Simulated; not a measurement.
# Match the barriers

Saddle point of CH$_{6}$F$_{2}$Si, closed shell (SiH₂F₂ ([F][SiH2][F]) + CH₄ → CH₄F₂Si ([CH3][SiH]([F])[F]) + H₂; bonds formed: Si1–C7, H2–H6; bonds broken: Si1–H2, H6–C7), PBE0-D4/def2-TZVP structure:

Si1  (-0.113, -0.823, -0.504)
H2  (1.260, -1.000, 0.414)
F3  (0.818, -1.016, -1.785)
F4  (-0.703, -2.077, 0.289)
H5  (-1.347, -0.363, -1.173)
H6  (0.773, -0.015, 0.560)
C7  (-0.097, 1.066, 0.474)
H8  (0.600, 1.496, 1.205)
H9  (-1.088, 1.025, 0.929)
H10  (-0.103, 1.707, -0.409)
(Å)

Basis: def2-TZVPP, with def2-QZVPP for the basis limit; cores frozen in the correlated methods. Extrapolation: Hartree–Fock as exp(−7.88 √X), correlation as X^−2.97. Four methods, as single points on the PBE0-D4 structures, gave these electronic barriers from the start structure: 262.2, 275.5, 309.9, 396.6 kJ/mol.

Task: The methods were, in alphabetical order, HF, MP2, PBE-D4, r2SCAN-D4. Which gave which? (Judge from chemistry; the calculation decides.)

Result: Computed: PBE-D4 262.2; r2SCAN-D4 275.5; MP2 309.9; HF 396.6 kJ/mol. For comparison, CCSD(T) at an estimated basis limit (MP2 extrapolated from triple and quadruple zeta, plus CCSD(T) − MP2 in triple zeta) gives 309.6 kJ/mol.

The T1 diagnostic stays at or below 0.013.

Labels in which every atom is bracketed show which atoms are joined, not bond orders.

For scale, one of the runs: CCSD(T)/def2-TZVPP, 219 basis functions (an equivalent command: `dft run in.yaml --threads 4`). Hardware: 4 CPU threads, shared host. Wall time 60 s; peak host memory 3.4 GiB.
